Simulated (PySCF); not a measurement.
**Does the structure fit the spectrum?**

A compound C₇H₈FN gives the data below (simulated from a calculation) and was assigned the structure `Cc1cc(F)ccc1N`.

13C{1H} NMR (computed): δ 173.7 (C), 156.2 (C), 136.7 (CH), 127.4 (CH), 119.5 (CH), 119.1 (CH), 54.1 (CH2).

1H NMR (400 MHz, computed): δ 7.63 (m, 1H), 7.22 (m, 1H), 7.20 (d, 1H), 7.16 (m, 1H), 3.82 (s, 2H), 0.73 (br s, 2H).

PySCF 2.14.0 with density-fitted response routines calculation with shielding tensors at PBE0/pcSseg-1 (GIAO) and GFN2-xTB structure; one conformer, rapidly exchanging positions averaged, non-relativistic Hamiltonian, in vacuum.

Shifts are taken against calculated references (same method and geometry level): 1H (31.72 ppm) and 13C (186.93 ppm) vs TMS.

Q: Compare with the shifts computed for the proposed structure, pairing carbons in order of shift.

A: Atoms are numbered as in `[CH3:1][c:2]1[cH:3][c:4]([F:5])[cH:6][cH:7][c:8]1[NH2:9]`; H(Xn) means a hydrogen on atom n.

```
atom  computed for proposal  given list  difference
  C4                  164.7       173.7        -9.0
  C8                  146.0       156.2       -10.2
  C2                  125.0       136.7       -11.7
  C3                  123.0       127.4        -4.4
  C6                  119.7       119.5        +0.2
  C7                  117.4       119.1        -1.7
  C1                   20.2        54.1       -33.9
```

The rms difference is 14.6 ppm and the largest -33.9 ppm at C1 (methyl carbon on an aromatic ring). The carbon types in order of shift don't match either: C, C, C, CH, CH, CH, CH3 for the proposal against C, C, CH, CH, CH, CH, CH2 in the data. The proposal doesn't fit.

Q: Which isomer fits?

A: `NCc1cccc(F)c1`.

1. Carbon types of the structure: 2 × C, 4 × CH, 1 × CH2, leaving 2 H on heteroatoms.
2. δC 173.7: aromatic carbon bearing fluorine; the electronegative substituent deshields the carbon that carries it.
3. δC 156.2: substituted aromatic carbon.
4. δC 136.7, 127.4, 119.5, 119.1: aromatic CH.
5. δH 3.82: hydrogen on an sp3 CH2 bonded to N, on an aromatic ring; its carbon carries N, hence the downfield position.

The data come from this structure; uniqueness wasn't tested.

Exchangeable OH/NH protons stand at their gas-phase positions; hydrogen bonding in a real sample shifts them, mostly to higher δ. Splittings by 19F in the carbon and heteronuclear signals aren't shown, as no couplings were computed. Shifts are as computed. Against solution values, carbons near 30 ppm lie about +3 ppm off and those near 130 ppm about +5 ppm. Of 1211 compounds with measured shifts, 218 miss one by over three times the rms of a fit or turn the order of signals round; such compounds aren't used in these exercises. No couplings were computed; multiplicities are counted from neighbouring protons, with m where these are inequivalent, close in shift, in a saturated or five-membered ring or joined by F or P, and br s for small geminal =CH2 splittings.

Cost: of two timed runs behind this (PBE0/pcSseg-1 NMR shielding; inputs of 17 atoms), the shorter took 28 s of wall time and the longer 1.7 min, on one thread (processor not recorded).
